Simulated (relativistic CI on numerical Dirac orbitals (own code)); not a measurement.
## Line list: Electric-dipole lines, Rn²⁰⁺

Method of calculation: Dirac-Coulomb-Breit CI, KLI orbitals optimised for each configuration, QED by a radiative potential, unscaled Slater integrals (own radial code, finite nucleus).

CI space (outside the closed core [Kr] 4d10): 4f14 5s2 5p4, 4f14 5s 5p5, 4f14 5s2 5p3 5d, 4f14 5p6, 4f14 5s 5p4 5d, 4f14 5s2 5p3 5f, 4f13 5s2 5p5, 4f14 5s 5p4 5f, 4f14 5s2 5p3 5g, 4f14 5s2 5p3 6s, 4f14 5p5 5d, 4f14 5s 5p3 5d2, 4f14 5s 5p4 5g, 4f14 5s2 5p2 5d 5f, 4f14 5s2 5p3 6p, 4f13 5s2 5p4 5d, 4f14 5p5 6s, 4f14 5s 5p4 6s, 4f14 5s2 5p3 6d, 4f14 5s 5p3 5d 6s, 4f14 5s2 5p2 5f 6s, 4f14 5s2 5p2 5d2, 4f14 5s2 5p 5d3, 4f14 5s 5p2 5d3, 4f14 5s2 5p 5d2 5f, 4f14 5s 5p2 5d2 5f, 4f14 5p4 5d2, 4f14 5p3 5d3, 4f14 5p3 5d2 5f, 4f13 5p5 5d2, 4f14 5s2 5p2 5d 6s, 4f14 5s2 5p 5d2 6s, 4f14 5s 5p2 5d2 6s, 4f14 5s2 5p 5d 5f 6s, 4f14 5s 5p2 5d 5f 6s, 4f14 5p5 5f, 4f13 5p6 5f, 4f14 5s2 5p2 6s2, 4f14 5s2 5p 5d 6s2, 4f14 5s 5p2 5d 6s2, 4f14 5s2 5p 5f 6s2, 4f14 5s 5p2 5f 6s2. Double excitations out of closed p, d and f shells are left out; levels of such configurations are missing from the list, as are those of other unlisted configurations, and high levels can miss mixing partners. These lack a partner that the ground configuration has and come out too high: 4f13 5s2 5p4 5d, 4f14 5s2 5p3 5g, 4f14 5s 5p4 5g, 4f14 5s2 5p3 6p, 4f14 5s2 5p3 6d.

| λ vac (nm) | Lower | Upper | A (s⁻¹) | gf | Branching (%) |
| --- | --- | --- | --- | --- | --- |
| 9.2443 | 4f14 5s2 5p3 5d 3F°_4 [11] | 4f14 5s2 5p2 5d2 3G_5 [150] | 7.49e+11 | 1.06e+01 | 99.8 |
| 9.3024 | 4f14 5s2 5p3 5d 3G°_5 [27] | 4f14 5s2 5p2 5d2 3H_6 [374] | 7.03e+11 | 1.19e+01 | 100.0 |
| 9.3030 | 4f14 5s2 5p3 5d 3F°_4 [11] | 4f14 5s2 5p2 5d2 3D_3 [147] | 7.55e+11 | 6.85e+00 | 97.8 |
| 9.3442 | 4f14 5s2 5p3 5d 3F°_4 [11] | 4f14 5s2 5p2 5d2 3F_4 [146] | 8.01e+11 | 9.44e+00 | 96.1 |
| 9.4414 | 4f14 5s2 5p4 3P_2 [1] | 4f14 5s2 5p3 5d 3S°_1 [30] | 8.26e+11 | 3.31e+00 | 99.2 |
| 9.4439 | 4f14 5s2 5p4 3P_2 [1] | 4f14 5s2 5p3 5d 3D°_3 [29] | 8.46e+11 | 7.92e+00 | 99.7 |
| 9.4442 | 4f14 5s2 5p3 5d 3F°_4 [26] | 4f14 5s2 5p2 5d2 3G_5 [363] | 7.82e+11 | 1.15e+01 | 94.6 |
| 9.4519 | 4f14 5s2 5p4 3P_2 [1] | 4f14 5s2 5p3 5d 3P°_2 [28] | 8.03e+11 | 5.38e+00 | 98.9 |
| 9.5542 | 4f14 5s2 5p3 5d 3D°_3 [29] | 4f14 5s2 5p2 5d2 1G_4 [365] | 8.99e+11 | 1.11e+01 | 63.5 |
| 9.5555 | 4f14 5s2 5p4 1D_2 [4] | 4f14 5s2 5p3 5d 1F°_3 [57] | 7.45e+11 | 7.14e+00 | 100.0 |
| 9.8500 | 4f14 5s2 5p3 5d 3F°_2 [5] | 4f14 5s2 5p2 5d2 5G_3 [104] | 5.35e+11 | 5.45e+00 | 88.1 |
| 10.607 | 4f14 5s2 5p3 5d 3G°_4 [20] | 4f14 5s2 5p3 5f 1H_5 [266] | 8.09e+11 | 1.50e+01 | 89.0 |
| 10.867 | 4f14 5s2 5p3 5d 3F°_2 [5] | 4f14 5s2 5p3 5f 3F_3 [91] | 3.20e+11 | 3.97e+00 | 71.0 |
| 11.028 | 4f14 5s2 5p3 5d 3F°_3 [9] | 4f14 5s2 5p3 5f 3G_4 [92] | 3.49e+11 | 5.73e+00 | 82.8 |
| 11.752 | 4f14 5s2 5p3 5d 3F°_4 [11] | 4f14 5s2 5p3 5f 3G_5 [90] | 2.50e+11 | 5.69e+00 | 99.5 |
| 11.861 | 4f14 5s2 5p3 5d 3D°_3 [12] | 4f14 5s2 5p3 5f 3F_4 [99] | 4.35e+11 | 8.26e+00 | 96.0 |
| 11.880 | 4f14 5s2 5p4 1D_2 [4] | 4f14 5s 5p5 1P°_1 [40] | 5.49e+11 | 3.48e+00 | 97.4 |
| 11.944 | 4f14 5s2 5p4 3P_1 [3] | 4f14 5s2 5p3 5d 1D°_2 [38] | 3.70e+11 | 3.95e+00 | 59.1 |
| 12.506 | 4f14 5s2 5p4 1D_2 [4] | 4f14 5s2 5p3 5d 1F°_3 [37] | 3.21e+11 | 5.27e+00 | 90.7 |
| 12.751 | 4f14 5s2 5p4 3P_2 [1] | 4f14 5s2 5p3 5d 3D°_3 [12] | 2.35e+11 | 4.01e+00 | 100.0 |

Terms are leading LS components. Brackets give the number of a level in order of energy, since labels repeat. The list gives strong lines, with weight on those to low levels, without lines whose two gauges differ by over a factor of 2.5, among the lowest 400 of 9481 levels, so that lines to higher ones, which can be the strongest, are missing. Levels whose partners in the same complex of configurations lie outside the list can be far off, and so can their lines. Rates are taken at the computed energies, electric ones in the length gauge.

At this charge energies of transitions that change n are usually good to better than 1 %, and those within a shell (Δn = 0) to a few per cent.

LS names give the leading component of a level, which can be under half, so a name can repeat, a term be missing and a line seem to break the LS rules.

Timing: the calculation behind this took 18 s of wall time on one thread of Arm Neoverse V1. The host was shared with other jobs, which can slow a run.
